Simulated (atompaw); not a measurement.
Plane-wave convergence, PAW (atompaw) potential for niobium

```
Element                 : Nb
Generator               : atompaw 4.2.0.5
Type                    : PAW
Functional              : PBEsol
Relativity              : scalar-relativistic
Frozen core             : [Ar] 3d10 4s2
Valence charge          : 11
Reference configuration : 4p6 4d4 5s1 5p0
Partial waves           : 5s (bound): rc 3.00 bohr; 5s channel at 0.45 Ry: rc 3.00 bohr; 4p (bound): rc 1.70 bohr; 5p (bound, empty): rc 3.00 bohr; 4d (bound): rc 3.00 bohr; 4d channel at 0.15 Ry: rc 3.00 bohr
Local potential         : ultrasoft scheme with l = 3 at 0.5 Ry, radius 2.80 bohr
Core correction         : smooth core density matched at 1.70 bohr
Augmentation charge     : sinc compensation charge, radius 2.60 bohr; PAW radius 3.00 bohr; waves and projectors: custom polynom gramschmidtortho
```

The pseudo-atom Hamiltonian at the reference potential is diagonalised in spherical Bessel functions j_l(qr) that vanish at 20 bohr, with q² up to the cutoff. All-electron valence levels (Ry): 5s -0.2950, 4p -2.5351, 5p -0.0798, 4d -0.2246.

**Question.** How do the lowest levels (Ry) of each channel move with the cutoff, and are there ghosts?

**Answer.**

| cutoff (Ry) | s #1 | s #2 | p #1 | p #2 | d #1 | f #1 | f #2 | Σ f·Δε (mRy) |
| --- | --- | --- | --- | --- | --- | --- | --- | --- |
| 8 | -2.4388 | -0.2949 | -1.3671 | -0.0796 | -0.2196 | 0.1032 | 0.2225 | 7028.3 |
| 10 | -2.8386 | -0.2949 | -2.0481 | -0.0797 | -0.2238 | 0.1032 | 0.2225 | 2925.5 |
| 12 | -2.9536 | -0.2950 | -2.3378 | -0.0797 | -0.2239 | 0.1032 | 0.2225 | 1186.9 |
| 18 | -2.9802 | -0.2950 | -2.5207 | -0.0797 | -0.2245 | 0.1032 | 0.2225 | 87.0 |
| 21 | -2.9804 | -0.2950 | -2.5313 | -0.0797 | -0.2246 | 0.1032 | 0.2225 | 23.1 |
| 25 | -2.9806 | -0.2950 | -2.5343 | -0.0797 | -0.2246 | 0.1032 | 0.2225 | 5.5 |
| 30 | -2.9810 | -0.2950 | -2.5343 | -0.0797 | -0.2246 | 0.1032 | 0.2225 | 4.9 |
| 35 | -2.9810 | -0.2950 | -2.5346 | -0.0797 | -0.2246 | 0.1032 | 0.2225 | 3.0 |
| 45 | -2.9811 | -0.2950 | -2.5351 | -0.0797 | -0.2246 | 0.1032 | 0.2225 | 0.4 |
| 50 | -2.9811 | -0.2950 | -2.5351 | -0.0797 | -0.2246 | 0.1032 | 0.2225 | 0.2 |
| 55 | -2.9811 | -0.2950 | -2.5351 | -0.0797 | -0.2246 | 0.1032 | 0.2225 | 0.2 |
| 400 | -2.9811 | -0.2950 | -2.5351 | -0.0797 | -0.2246 | 0.1032 | 0.2225 | 0.0 |

Result: ghost state, extra bound levels that the all-electron valence spectrum of the same l lacks: s at -40.6 eV (a true bound ghost makes a file unfit for plane-wave use); 10 mRy is reached at 25 Ry and 1 mRy at 45 Ry.

Time and hardware: the atompaw run behind this took 6.5 s on one thread (processor not recorded).
